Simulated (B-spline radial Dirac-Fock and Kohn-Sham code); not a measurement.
Model: multi-electron Dirac-Fock with separately optimised hole states, Breit and Lamb-shift corrections added in first order. Program: a radial B-spline solver. Correlation and solid-state effects are left out.

**Question.** An atom or ion in its tabulated ground configuration has these computed binding energies (the last is its least bound level). Which is it?

```tsv
level	binding energy (eV)
2s	34611.2
2p3/2	25283.8
3p1/2	9357.5
4p3/2	2552.4
5p1/2	1292.9
5d3/2	961.3
5d5/2	933.7
```

**Answer.** Bh²⁹⁺: Z = 107 with 78 electrons, [Xe] 4f14 5d10.

**Question.** Identify the element and charge state from the binding energies below (tabulated ground configuration; the least bound level is included).

```tsv
level	binding energy (eV)
2s	19077.3
4p3/2	1256.8
4f5/2	673.5
4f7/2	665.9
5s	618.4
5p1/2	555.4
5p3/2	511.8
```

**Answer.** Fr¹⁹⁺: Z = 87 with 68 electrons, [Xe] 4f14.

**Question.** An atom or ion in its tabulated ground configuration has these computed binding energies (the last is its least bound level). Which is it?

| level | binding energy (eV) |
| --- | --- |
| K | 153707.5 |
| L2 | 32722.9 |
| M1 | 11920.0 |
| M4 | 9277.9 |
| M5 | 8975.5 |
| N1 | 5767.3 |
| N2,3 | 5209.1 |

**Answer.** No⁶⁸⁺: Z = 102 with 34 electrons, [Ar] 3d10 4s2 4p4. The hydrogen-like estimate √(E/Ry) = 106.3 for the K level lies 4.3 above Z (screening lowers it, relativity raises it); the outermost level, at 5209.1 eV, fixes the charge.

**Question.** Identify the element and charge state from the binding energies below (tabulated ground configuration; the least bound level is included).

```tsv
level	binding energy (eV)
1s	168081.8
2p3/2	27254.1
3p1/2	11531.0
3p3/2	9600.2
4p1/2	5166.3
4p3/2	4539.7
4d5/2	4094.5
```

**Answer.** Sg⁶⁰⁺: Z = 106 with 46 electrons, [Kr] 4d10. The hydrogen-like estimate √(E/Ry) = 111.1 for the K level lies 5.1 above Z (screening lowers it, relativity raises it); the outermost level, at 4094.5 eV, fixes the charge.

**Question.** Identify the element and charge state from the binding energies below (tabulated ground configuration; the least bound level is included).

```csv
level,binding energy (eV)
K,168686.4
L1,39601.9
L2,38654.3
M1,15321.2
M2,14928.5
M3,12912.0
"M4,5",12247.5
```

**Answer.** Db⁸⁵⁺: Z = 105 with 20 electrons, [Ar] 3d2. The hydrogen-like estimate √(E/Ry) = 111.3 for the K level lies 6.3 above Z (screening lowers it, relativity raises it); the outermost level, at 12247.5 eV, fixes the charge.
